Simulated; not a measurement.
Results of a calculation; reference values are marked as such.
Rn V, 82 electrons, occupied as [Hg] 6p2. Level of theory: Dirac Kohn-Sham, AM05, spin-unpolarised, spherical densities, point nucleus; open shells are shared between the two j in proportion to 2j + 1 (a radial shooting solver on a logarithmic mesh with Libxc functionals).

X-ray form factor f0, the Fourier transform of the density (f0(0) = 82):

| sin(theta)/lambda (1/angstrom) | f0 (electrons) |
|---|---|
| 0.05 | 81.237 |
| 0.1 | 79.097 |
| 0.15 | 75.960 |
| 0.2 | 72.274 |
| 0.25 | 68.417 |
| 0.3 | 64.631 |
| 0.4 | 57.684 |
| 0.5 | 51.693 |
| 0.6 | 46.587 |
| 0.8 | 38.519 |
| 1 | 32.385 |
| 1.25 | 26.327 |
| 1.5 | 21.701 |
| 2 | 16.163 |

The run behind this needed 0.19 s of wall time on one thread (processor not recorded).
